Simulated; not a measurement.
Consider the substitution at a C–B bond: `CB([SiH3])Cl` + `[CH3][Sn][OH]` → `C[O][Sn][CH3]` + `[SiH3]BCl`.

Isolated molecules relaxed with PBE0-D4/def2-TZVP; ΔE leaves out vibrations. CCSD(T)/CBS is the MP2 limit (def2-TZVPP, def2-QZVPP) plus CCSD(T) − MP2 in def2-TZVPP, frozen cores. This one scheme is used for every species. DFT in def2-TZVPP. def2 core potentials past Kr. For Sn outer-core shells are correlated without core-valence functions, which leaves a few kJ/mol of doubt a bond. Each species was taken in one conformer, which may not be the lowest.

```json
{"level": "B97M-V", "ΔE (kJ/mol)": "115.6", "difference from CCSD(T)/CBS": "3.0"}
{"level": "r2SCAN0-D4", "ΔE (kJ/mol)": "116.1", "difference from CCSD(T)/CBS": "3.5"}
{"level": "B2PLYP", "ΔE (kJ/mol)": "108.6", "difference from CCSD(T)/CBS": "-4.0"}
{"level": "revPBE", "ΔE (kJ/mol)": "110.7", "difference from CCSD(T)/CBS": "-1.9"}
{"level": "r2SCAN0", "ΔE (kJ/mol)": "116.1", "difference from CCSD(T)/CBS": "3.5"}
{"level": "CAM-B3LYP", "ΔE (kJ/mol)": "107.1", "difference from CCSD(T)/CBS": "-5.5"}
{"level": "RPA@PBE/def2-TZVPP", "ΔE (kJ/mol)": "99.3", "difference from CCSD(T)/CBS": "-13.3"}
{"level": "HF/def2-SVP", "ΔE (kJ/mol)": "90.5", "difference from CCSD(T)/CBS": "-22.1"}
{"level": "MP2/def2-TZVPP", "ΔE (kJ/mol)": "116.5", "difference from CCSD(T)/CBS": "3.9"}
{"level": "CCSD/def2-TZVPP", "ΔE (kJ/mol)": "108.8", "difference from CCSD(T)/CBS": "-3.8"}
{"level": "CCSD(T)/CBS", "ΔE (kJ/mol)": "112.6", "difference from CCSD(T)/CBS": "0"}
```

Largest T1 diagnostic among the species: 0.017.

In def2-TZVPP, CCSD(T) changes the Hartree–Fock value by +9.6 kJ/mol (the triples alone add +0.3 kJ/mol) and MP2 changes it by +16.9 kJ/mol. At CCSD(T), def2-SVP lies −17.4 kJ/mol from the extrapolated value and def2-TZVPP −3.5 kJ/mol.

CCSD(T)/CBS has its own doubt, a few kJ/mol and more with outer-core shells, so smaller differences from it don't rank the levels.

Wall times of runs on species here (7 to 10 atoms): PBE0-D4/def2-TZVPP single point (4 runs), 2 to 6.5 s each on 2 threads; r2SCAN0-D4/def2-TZVPP single point (4 runs), 3 to 8 s each on 2 threads; B97M-V/def2-TZVPP single point (4 runs), 6 to 13 s each on 2 threads; PBE0-D4/def2-TZVP vibrational analysis (4 runs), 45 s to 7.9 min each on 2 threads, plus one NVIDIA H100 GPU for one of the runs. The processor was AMD EPYC 7R13 (where recorded). Some hosts and some GPUs were shared with other jobs. The program was a development build.
